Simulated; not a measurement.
Values are calculated unless marked as measured or tabulated.
Species: the cerium ion Ce4+. Configuration: [Kr] 4d9 5s2 5p6 5d1 (not the ground configuration).

Code: a radial shooting solver on a logarithmic mesh with Libxc functionals. Model: Dirac Kohn-Sham, HCTH/407, spin-unpolarised, spherical densities, finite nucleus; open shells are shared between the two j in proportion to 2j + 1; Fermi nuclear charge, rms radius 4.8771 fm.

Energy parts (hartree):
| part | energy |
|---|---|
| total | -8862.7517 |
| kinetic | 9507.4679 |
| electron-nucleus | -21475.3705 |
| Hartree | 3318.4515 |
| exchange-correlation | -213.3006 |

Orbitals (lengths in bohr, moments of r in powers of bohr; r(max) is where P^2 peaks):
orbital  occ.  eigenvalue (hartree)   <1/r>      <r^4>   r(max)
1s1/2       2             -1480.296   63.31  1.779e-06  0.01575
2s1/2       2             -239.1308   14.93  0.0002923  0.08925
2p1/2       2             -226.0106   14.92  0.0001837  0.06798
2p3/2       4             -209.6022   13.51  0.0002290  0.07323
3s1/2       2             -53.33440   5.393    0.01188   0.2548
3p1/2       2             -47.76617   5.308    0.01103   0.2414
3p3/2       4             -44.53339   4.958    0.01303   0.2528
3d3/2       4             -34.78463   4.825   0.009940   0.2030
3d5/2       6             -34.08851   4.736    0.01047   0.2062
4s1/2       2             -12.46157   2.258     0.2920   0.5908
4p1/2       2             -10.37348   2.159     0.3373   0.5991
4p3/2       4              -9.65868   2.046     0.3938   0.6227
4d3/2     3.6              -6.20895   1.844     0.5696   0.6395
4d5/2     5.4              -6.08001   1.816     0.5974   0.6470
5s1/2       2              -3.08302  0.9426      7.258    1.319
5p1/2       2              -2.45060  0.8580      10.46    1.416
5p3/2       4              -2.32039  0.8194      12.16    1.471
5d3/2     0.4              -1.40761  0.6462      31.82    1.769
5d5/2     0.6              -1.39027  0.6383      33.20    1.789

The highest occupied level is 5d5/2 at -37.831 eV. Summed over all electrons, <r^2> = 37.03 bohr^2, which gives a Langevin (diamagnetic) susceptibility term of -29.3 x 10^-6 cm^3/mol. The density falls to 0.001 e/bohr^3 at r = 3.44 bohr. The electron density at the nucleus is 3.825e+05 e/bohr^3.

Timing: the run behind this needed 0.14 s on one thread (processor not recorded).
